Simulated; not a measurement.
System: BH$_{3}$, net charge 0, triplet state. 
Geometry from a B3LYP-D3(BJ)/def2-TZVP optimisation:
```xyz
4

B      0.1196     0.2044     0.0574
H     -1.0397    -0.3250     0.1663
H     -0.1876    -0.9329     0.5557
H      0.6295     0.2360    -1.0091
```
Charge 0, spin multiplicity 3.

Basis-set convergence of Hartree-Fock and MP2 correlation energies (hartree) with the program. Cores are frozen in MP2, double hybrids, RPA and coupled cluster. Open shells: UHF or UKS. Spin-orbit coupling is left out. No relativistic terms.

| basis | functions | E(HF) | E(corr, MP2) |
|---|---|---|---|
| cc-pVDZ | 29 | -26.26069 | -0.08467 |
| cc-pVTZ | 72 | -26.26986 | -0.10370 |
| cc-pVQZ | 145 | [?] | [?] |

Task: Complete the blanks.

Result: 
- cc-pVQZ, E(HF): -26.27183
- cc-pVQZ, E(corr, MP2): -0.10987
